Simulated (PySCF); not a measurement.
Po⁺ (polonium, charge +1) across methods

[Xe] 4f14 5d10 6s2 6p3, high-spin 4S determinant. Calculation: PySCF 2.14, in ANO-RCC-VTZP (8s7p5d3f2g, 93 functions); scalar relativity by spin-free X2C-1e.

```
 method   E (hartree)  mean ε 6s α (eV)  mean ε 6s β (eV)  mean ε 6p α (eV)  Σ⟨r²⟩ (bohr²)   ⟨S²⟩
r2SCAN0     -22196.38           -28.221           -24.740           -15.357          62.10  3.753
 M06-2X     -22198.98           -30.366           -25.318           -16.350          61.58  3.755
    LDA     -22183.48           -25.775           -24.207           -13.934          62.27  3.751
  TPSSh     -22195.79           -26.499           -23.970           -14.368          62.25  3.752
    UHF  -22190.35695           -32.835           -26.378           -17.935          62.69  3.755
    PBE     -22196.78           -25.562           -23.719           -13.833          62.35  3.751
 r2SCAN     -22196.67           -26.370           -23.697           -14.273          62.15  3.753
```

Q: Estimate the same row for PBE0.

A: E (hartree) = -22196.45; mean ε 6s α (eV) = -27.634; mean ε 6s β (eV) = -24.715; mean ε 6p α (eV) = -15.042; Σ⟨r²⟩ (bohr²) = 62.21; ⟨S²⟩ = 3.752.

Spin-orbit coupling, which splits the p, d and f shells strongly at this Z, is absent. Spin-orbit coupling is strong in this species (close to jj coupling), so the high-spin LS determinant is a model state, not a physical level.
